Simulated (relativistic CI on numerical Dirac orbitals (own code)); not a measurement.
Radial Dirac CI calculation of Pa³⁺.

Command:

```sh
python run_levels.py task.json out
```

Input:

```
atom Pa  Z=91  charge=3  electrons=88
nucleus A=231  rms_radius_fm=5.6995
hamiltonian dirac-coulomb  breit=on  qed=on  c_scale=1
orbitals kli  potential=per-configuration
slater_scale 1
correlation none
mixing on
grid step=0.008 r_max=64.9
scf mixing=0.4 start=bare max_iterations=150 tolerance=1e-10 node_fill=0.05
configurations
  [Rn] 5f2
  [Rn] 5f 6d
end
```

Output:

```
SCF 1: [Rn] 5f2
 iter      energy (Ha)   residual   last orbital (Ha)
    1    -24165.910986   2.13e+01   -118.36185
    2    -26324.761445   1.35e+01    -54.85738
    3    -26424.990567   1.27e+01     -2.16194
    4    -26358.722956   1.35e+01     -2.02937
    5    -26945.408660   9.84e+00     -1.43375
    6    -27218.851436   3.21e+00     -0.78155
    7    -27260.516639   1.56e+00     -1.17357
    8    -27264.878620   8.72e-01     -0.98934
    9    -27269.536760   9.71e-01     -1.34686
   10    -27271.670541   6.69e-01     -1.74857
   11    -27271.891677   5.91e-01     -1.99283
   12    -27272.328074   4.52e-01     -2.11725
   13    -27272.825072   2.76e-01     -2.03267
   14    -27272.942633   1.67e-01     -1.96170
   15    -27272.976625   2.71e-02     -1.75951
   16    -27272.976283   2.93e-02     -1.77279
   17    -27272.974900   1.06e-03     -1.73758
   18    -27272.975198   9.61e-04     -1.73857
   19    -27272.975125   2.85e-04     -1.73794
   20    -27272.975135   2.13e-05     -1.73782
   21    -27272.975133   3.93e-06     -1.73780
   22    -27272.975133   2.99e-06     -1.73780
   23    -27272.975133   3.73e-07     -1.73780
   24    -27272.975133   3.42e-08     -1.73780
   25    -27272.975133   1.46e-08     -1.73780
   26    -27272.975133   4.52e-09     -1.73780
   27    -27272.975133   8.14e-10     -1.73780
   28    -27272.975133   2.43e-10     -1.73780
   29    -27272.975133   1.22e-11     -1.73780
SCF 2: [Rn] 5f 6d
 iter      energy (Ha)   residual   last orbital (Ha)
    1    -24191.610415   2.12e+01   -116.82170
    2    -26330.584958   1.35e+01    -52.25848
    3    -26442.744037   1.25e+01     -1.53881
    4    -26360.343702   1.36e+01     -1.41532
    5    -26840.939292   9.11e+00     -1.04823
    6    -27210.585051   3.57e+00     -0.62126
    7    -27261.342352   1.19e+00     -0.60543
    8    -27267.277036   1.16e+00     -0.66390
    9    -27269.539485   9.59e-01     -0.72891
   10    -27272.733868   1.84e-01     -1.00367
   11    -27272.788166   1.91e-01     -1.02909
   12    -27272.674438   2.22e-01     -1.00987
   13    -27272.708084   4.31e-01     -1.46858
   14    -27272.918062   3.20e-02     -0.96313
   15    -27272.916763   3.93e-02     -0.94414
   16    -27272.923032   1.79e-03     -0.97638
   17    -27272.923063   6.26e-04     -0.97471
   18    -27272.922994   1.31e-04     -0.97526
   19    -27272.922984   4.00e-05     -0.97521
   20    -27272.922980   6.30e-06     -0.97518
   21    -27272.922981   2.20e-06     -0.97518
   22    -27272.922981   1.88e-07     -0.97518
   23    -27272.922981   3.88e-08     -0.97518
   24    -27272.922981   6.17e-09     -0.97518
   25    -27272.922981   2.83e-09     -0.97518
   26    -27272.922981   1.75e-09     -0.97518
   27    -27272.922981   5.20e-10     -0.97518
   28    -27272.922981   5.76e-11     -0.97518
orbital energies (Ha): 5p3/2 -7.7183  5d3/2 -4.5432  5d5/2 -4.2759  6s -2.6659  6p1/2 -2.0432  6p3/2 -1.7378  5f5/2 -1.0860  5f7/2 -1.0595
configuration averages (Ha): Dirac-Coulomb, Breit, QED
  5f2                         -27272.975133   36.091224   25.346209
  5f 6d                       -27272.922981   36.094687   25.346854
levels: no., configuration, term, J, E (cm-1), weight
   1 5f2                    3H   4                0.0  0.92
   2 5f2                    3H   5             4155.7  1.00
   3 5f2                    3F   2             5202.2  0.94
   4 5f2                    1G   4             7948.3  0.51
   5 5f2                    3F   3             8075.3  1.00
   6 5f2                    3H   6             8118.5  0.98
   7 5f 6d                  3H*  4            11878.1  0.60
   8 5f2                    3F   4            13087.8  0.57
   9 5f 6d                  3F*  2            13725.6  0.83
  10 5f 6d                  1G*  4            15979.7  0.48
  11 5f 6d                  3F*  3            17361.3  0.94
  12 5f 6d                  3H*  5            17798.1  1.00
  13 5f2                    1D   2            18227.8  0.75
  14 5f 6d                  3G*  3            19748.3  0.87
lowest total energy -27211.590744 Ha
end: converged
```

Against the reference input this run has: start potential bare, SCF tolerance 1e-10, grid step 0.008. The reference run ends at -27211.590570 Ha with Breit and QED terms.

With so few configurations and no correlation, terms lie too far apart (by 10 to 50 % or more near neutrality), their order can be wrong, and levels of other configurations are missing. Levels that differ in their count of f electrons can be misplaced by tens of thousands of cm⁻¹.
